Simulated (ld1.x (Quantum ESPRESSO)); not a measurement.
# radon (Rn): TM semilocal pseudisation with PBE, scalar-relativistic reference atom.

Input for ld1.x (Quantum ESPRESSO) 7.5:

```
&input
   title='Rn', zed=86., rel=1, dft='PBE', iswitch=3,
   config='[Rn] 6d-2',
   nld=3, rlderiv=1.90, eminld=-4.0, emaxld=5.0, deld=0.02
 /
 &inputp
   pseudotype=1, tm=.true., lloc=0,
   nlcc=.true., rcore=1.20,
   file_pseudopw='Rn.pp', file_wfcaegen='ae.wfc', file_wfcncgen='nc.wfc'
 /
3
6P  2  1   6.00   0.00  1.75  1.75  0.0
6D  3  2  -2.00   0.20  1.55  1.55  0.0
6S  1  0   2.00   0.00  1.75  1.75  0.0
 &test
   configts(1)='6s2 6p6'
 /
```

Command:

```bash
ld1.x < Rn.in > Rn.out
```

The program printed (shortened: banner, matrices, multipoles, cross overlaps and the repeated all-electron block are left out):

```
Program LD1 v.7.5
     --------------------------- All-electron run ----------------------------

     Rn
     scalar relativistic calculation

     atomic number is 86.00
     dft =PBE   lsd =0 sic =0 latt =0  beta=0.20 tr2=1.0E-14
     Exchange-correlation= PBE
                           (   1   4   3   4   0   0   0)
     mesh =1285 r(mesh) =  99.05277 a.u. xmin = -7.00 dx = 0.01250
     1 Ry =  13.60569312 eV, c = 137.03599908

     n l     nl                  e(Ry)          e(Ha)          e(eV)
     1 0     1S 1( 2.00)     -7250.8474     -3625.4237    -98652.8048
     2 0     2S 1( 2.00)     -1320.3284      -660.1642    -17963.9834
     2 1     2P 1( 6.00)     -1119.0420      -559.5210    -15225.3414
     3 0     3S 1( 2.00)      -323.8099      -161.9049     -4405.6580
     3 1     3P 1( 6.00)      -266.9205      -133.4603     -3631.6391
     4 0     4S 1( 2.00)       -77.1978       -38.5989     -1050.3295
     4 1     4P 1( 6.00)       -58.5804       -29.2902      -797.0274
     3 2     3D 1(10.00)      -212.5576      -106.2788     -2891.9934
     5 0     5S 1( 2.00)       -14.8207        -7.4103      -201.6453
     5 1     5P 1( 6.00)        -9.3917        -4.6958      -127.7804
     4 2     4D 1(10.00)       -38.1697       -19.0848      -519.3251
     6 0     6S 1( 2.00)        -1.6081        -0.8040       -21.8787
     5 2     5D 1(10.00)        -3.4005        -1.7002       -46.2660
     4 3     4F 1(14.00)       -15.9245        -7.9623      -216.6643
     6 1     6P 1( 6.00)        -0.5670        -0.2835        -7.7151

     final scf error:  1.4E-15 reached in  26 iterations

     Etot =  -47113.202978 Ry,  -23556.601489 Ha, -641007.781760 eV

     Ekin =   54073.064525 Ry,   27036.532263 Ha,  735701.522152 eV
     Encl = -118251.269347 Ry,  -59125.634674 Ha,-1608890.482140 eV
     Eh   =   17904.137059 Ry,    8952.068529 Ha,  243598.194452 eV
     Exc  =    -839.135215 Ry,    -419.567607 Ha,  -11417.016224 eV

     normalization and overlap integrals

     s(1S/1S) =  1.000000  <r> =   0.0150  <r2> =    0.0003  r(max) =   0.0092
     s(2S/2S) =  1.000000  <r> =   0.0632  <r2> =    0.0047  r(max) =   0.0534
     s(2P/2P) =  1.000000  <r> =   0.0580  <r2> =    0.0041  r(max) =   0.0449
     s(3S/3S) =  1.000000  <r> =   0.1631  <r2> =    0.0304  r(max) =   0.1508
     s(3P/3P) =  1.000000  <r> =   0.1660  <r2> =    0.0320  r(max) =   0.1527
     s(4S/4S) =  1.000000  <r> =   0.3565  <r2> =    0.1434  r(max) =   0.3356
     s(4P/4P) =  1.000000  <r> =   0.3817  <r2> =    0.1654  r(max) =   0.3572
     s(3D/3D) =  1.000000  <r> =   0.1506  <r2> =    0.0265  r(max) =   0.1235
     s(5S/5S) =  1.000000  <r> =   0.7687  <r2> =    0.6608  r(max) =   0.7194
     s(5P/5P) =  1.000000  <r> =   0.8707  <r2> =    0.8521  r(max) =   0.8051
     s(4D/4D) =  1.000000  <r> =   0.3987  <r2> =    0.1832  r(max) =   0.3617
     s(6S/6S) =  1.000000  <r> =   1.8635  <r2> =    3.9096  r(max) =   1.6416
     s(5D/5D) =  1.000000  <r> =   1.0766  <r2> =    1.3274  r(max) =   0.9353
     s(4F/4F) =  1.000000  <r> =   0.4072  <r2> =    0.1963  r(max) =   0.3192
     s(6P/6P) =  1.000000  <r> =   2.4794  <r2> =    7.0557  r(max) =   2.0558

     ------------------------ End of All-electron run ------------------------

     --------------------- Generating NC pseudopotential ---------------------

      Generating local pot.: lloc=0, matching radius rcloc =   1.7500

      Computing core charge for nlcc:

       r > 1.20 : true rho core
       r < 1.20 : rho core = a sin(br)/r    a=  21.25  b=   2.16

      Integrated core pseudo-charge :  16.62

      Wfc   6P  rcut= 1.769  Using Troullier-Martins method

      Wfc   6D  rcut= 1.562  Using Troullier-Martins method

     ------------------- End of pseudopotential generation -------------------

     Computing logarithmic derivative in   1.89539
     Computing logarithmic derivative in   1.89539
     Computing the partial wave expansion
       no projector for channel:   0
     R is outside the sphere for l=    1 j= 0.00
     R is outside the sphere for l=    2 j= 0.00

     ---------------------- Testing the pseudopotential ----------------------

     Rn
     scalar relativistic calculation

     atomic number is 86.00   valence charge is  8.00
     dft =PBE   lsd =0 sic =0 latt =0  beta=0.20 tr2=1.0E-14
     mesh =1285 r(mesh) =  99.05277 xmin = -7.00 dx = 0.01250

     n l     nl             e AE (Ry)        e PS (Ry)    De AE-PS (Ry)
     1 0     6S   1( 2.00)       -1.60805       -1.60806        0.00001
     2 1     6P   1( 6.00)       -0.56705       -0.56704       -0.00000

     eps = 3.7E-15  iter = 15

     Etot =  -47113.202978 Ry,  -23556.601489 Ha, -641007.781760 eV
     Etotps =   -59.973901 Ry,     -29.986951 Ha,    -815.986495 eV

     Ekin =       7.522185 Ry,       3.761092 Ha,     102.344539 eV
     Encl =     -56.937701 Ry,     -28.468851 Ha,    -774.676893 eV
     Ehrt =      24.793856 Ry,      12.396928 Ha,     337.337594 eV
     Ecxc =     -36.561783 Ry,     -18.280892 Ha,    -497.448401 eV
     (Ecc =     -29.685944 Ry,     -14.842972 Ha,    -403.897849 eV)
     Epseu=       1.209543 Ry,       0.604771 Ha,      16.456667 eV

     ---------------------- End of pseudopotential test ----------------------
```

Note: ghost state, extra bound levels that the all-electron valence spectrum of the same l lacks: d at -2.34 eV; the semilocal form is local in each channel, so this says nothing of the separable form that plane-wave codes build from it. A true bound ghost makes a file unfit for plane-wave use.

Generation and configuration tests took about 2.8 s on one core of a shared server CPU.
